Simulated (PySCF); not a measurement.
Löwdin shares of the frontier orbitals

Species: C₂H₁₂BNO₂Si₂.
Atom-mapped SMILES: `[CH3:1][O:2][B:3]([O:4][CH3:5])[Si@H:6]([NH2:7])[SiH3:8]` (hydrogens: H9, H10, H11 on C1; H12, H13, H14 on C5; H15 on Si6; H16, H17 on N7; H18, H19, H20 on Si8)

Structure used (PBE0-D3(BJ)/def2-SVP), in Å, numbered top down from 1:
```xyz
20
C2H12BNO2Si2 angstrom
C     -1.843    2.389    0.631
O     -0.783    1.495    0.886
B     -0.695    0.285    0.278
O     -1.653   -0.074   -0.613
C     -1.628   -1.279   -1.329
Si     0.957   -0.791    0.776
N      1.657    0.036    2.133
Si     2.399   -0.930   -1.087
H     -1.487    3.412    0.821
H     -2.199    2.312   -0.408
H     -2.691    2.183    1.304
H     -0.928   -2.011   -0.891
H     -2.635   -1.722   -1.327
H     -1.331   -1.096   -2.374
H      0.633   -2.222    1.112
H      1.357    0.996    2.268
H      2.621   -0.100    2.412
H      2.709    0.434   -1.628
H      1.790   -1.730   -2.201
H      3.705   -1.575   -0.731
```

Method used: PySCF 2.14.0, density-fitted response routines, TDDFT CAM-B3LYP/def2-SVPD, vertical, gas phase, core orbitals frozen in the response.

Kohn–Sham orbitals with the atoms that hold most of them (Löwdin shares over 4%, at most four atoms; ? is withheld):

| orbital | ε (eV) | atoms |
| --- | --- | --- |
| LUMO+2 | 1.12 | B3 16%, Si6 12%, Si8 10%, C5 8% |
| LUMO+1 | 0.92 | B3 25%, Si8 14%, Si6 13%, C1 6% |
| LUMO | 0.76 | ? |
| HOMO | -8.07 | ? |
| HOMO-1 | -9.11 | Si6 25%, B3 18%, O4 14%, N7 13% |
| HOMO-2 | -9.92 | O2 36%, O4 26%, C1 8%, C5 7% |
| HOMO-3 | -10.30 | N7 23%, Si6 20%, Si8 16%, H18 10% |

(1) Which atoms hold the HOMO, and with what shares?

(2) Which atoms hold the LUMO, and with what shares?

(3) The HOMO–LUMO gap is 8.83 eV. Where does the response calculation put the lowest singlet, and from which orbitals?

Answers

(1) N7 (bonded to Si and 2 H) 39%; Si8 (bonded to Si and 3 H) 19%; Si6 (bonded to B, N, Si and H) 19%; H15 (bonded to Si) 5%. By element: nitrogen 39%, silicon 38%, hydrogen 5% or more.

(2) Si6 (bonded to B, N, Si and H) 20%; B3 (bonded to 2 O and Si) 19%; Si8 (bonded to Si and 3 H) 16%; O4 (bonded to B and C) 11%. By element: silicon 36%, boron 19%, oxygen 11% or more.

(3) S1 is at 5.64 eV (f = 0.019), 3.19 eV below the gap, made of HOMO→LUMO (63%), HOMO→LUMO+1 (17%), HOMO→LUMO+2 (15%). 

Next come S2 at 6.00 eV (f 0.078), HOMO→LUMO+1 (41%), HOMO→LUMO (29%), HOMO→LUMO+2 (18%); S3 at 6.47 eV (f 0.0088), HOMO-1→LUMO (68%); S4 at 6.77 eV (f 0.097), HOMO→LUMO+2 (38%), HOMO→LUMO+1 (24%), HOMO→LUMO+4 (11%); S5 at 6.79 eV (f 0.043), HOMO→LUMO+5 (26%), HOMO→LUMO+3 (23%), HOMO-1→LUMO (15%).

One conformer stands for the species.

Run time: the TDDFT CAM-B3LYP/def2-SVPD run behind this (20 atoms in its input) took 3.5 min on one thread of Arm Neoverse V2, with a peak memory of 1.5 GiB. The host was shared with other jobs.
